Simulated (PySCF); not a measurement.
## Finite-field polarisability of Ge⁺ (germanium, charge +1)

[Ar] 3d10 4s2 4p1, 2P determinant. Calculation: PySCF 2.14, in aug-cc-pwCVDZ-PP with ECP10MDF (6s5p4d1f, 48 functions); a scalar-relativistic core potential. Frozen: 3s2 3p6 3d10. Energy changes in a uniform field (μhartree):

```csv
axis,F (au),HF,MP2,CCSD,CCSD(T)
x,0.0032,-97.072,-94.061,-92.116,-92.068
x,0.0064,-388.325,-376.285,-368.509,-368.316
y,0.003,-98.723,-96.490,-94.518,-94.474
y,0.006,-395.200,-386.277,-378.384,-378.212
```

By symmetry the remaining axis equals x.

(1) Derive α along x at CCSD(T) from the two fields.

(2) And the mean polarisability at each level?

A double-zeta set is small for polarisabilities.

## Answers

(1) With ΔE = −αF²/2 − γF⁴/24, α = −(16 ΔE(F) − ΔE(2F))/(6F²) = 17.98 bohr³.

(2) The components xx, yy, zz at CCSD(T) are 17.98, 20.99, 17.98, the third axis being equal by symmetry to one of the two computed. Means: HF 19.95, MP2 19.39, CCSD 18.99, CCSD(T) 18.98 bohr³.
